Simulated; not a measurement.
A rate constant, worked out

An elementary step of SiN3H7, closed shell (SiN₃H₇ ([NH2][SiH]([NH2])[NH2]) → SiN₃H₅ ([NH][Si]([NH2])[NH2]) + H₂; Si–H, N–H broken or loosened, H–H formed or tightened). The start structure is the reactant molecule, and the electronic barrier above it is 3.040 eV by CCSD(T) at an estimated basis limit (MP2 extrapolated from triple and quadruple zeta, plus CCSD(T) − MP2 in triple zeta). Basis: def2-TZVPP and def2-QZVPP; cores frozen in the correlated methods. Extrapolation: Hartree–Fock as exp(−7.88 √X), correlation as X^−2.97. Harmonic wavenumbers at PBE0-D4/def2-TZVP, in cm⁻¹:

Start: 199, 254, 286, 307, 346, 360, 411, 431, 441, 725, 729, 791, 834, 858, 911, 952, 965, 1571, 1576, 1579, 2183, 3605, 3606, 3617, 3703, 3704, 3716.

Saddle: 1086i, 188, 233, 266, 277, 327, 334, 385, 408, 463, 636, 729, 768, 819, 855, 946, 1066, 1168, 1564, 1583, 1765, 2090, 3621, 3625, 3673, 3725, 3727.

Question: Work out the transition-state-theory rate constant at 400 K from these numbers alone (harmonic vibrations; rotation, path degeneracy and anharmonicity left out), and the Wigner tunnelling factor. Use 1 cm⁻¹ = 1.2398 × 10⁻⁴ eV and k_B = 8.617 × 10⁻⁵ eV/K.

Answer: Zero-point energies, half the sums: start 38660/2 cm⁻¹ = 2.3966 eV; saddle, real modes only, 35241/2 cm⁻¹ = 2.1847 eV.
Barrier with zero-point energy: 3.040 + 2.1847 − 2.3966 = 2.8281 eV.
k_BT = 0.03447 eV, so the barrier is 82.05 k_BT.
Vibrational partition functions from the zero-point level, ln q = −Σ ln(1 − exp(−hν/k_BT)): start 3.838, saddle 4.138.
k = (k_BT/h) exp(ln q‡ − ln q) exp(−E0/k_BT), with log₁₀(k_BT/h in s⁻¹) = 12.92: log₁₀ k = 12.92 + (0.300 − 82.05)/2.3026 = -22.58, so k ≈ 3 × 10^(-23) s⁻¹.
Wigner factor: 1 + (hν‡/k_BT)²/24 = 1 + (3.91)²/24 = 1.64, too large for this simple formula to be trusted. A change of 1 kcal/mol (0.043 eV) in the barrier would change k by a factor of 3.5 at this temperature.

T1 diagnostic: at most 0.014.

Labels in which every atom is bracketed show which atoms are joined, not bond orders.

For scale, one of the runs: CCSD(T)/def2-TZVPP, 233 basis functions, launched by `dft run in.yaml --threads 4 --pin off --events-out ev --progress --plain --max-ram 9574MiB`. The run took 74 s on 4 CPU threads of an Arm Neoverse V2 (shared host), with 4.2 GiB of host memory at its peak.
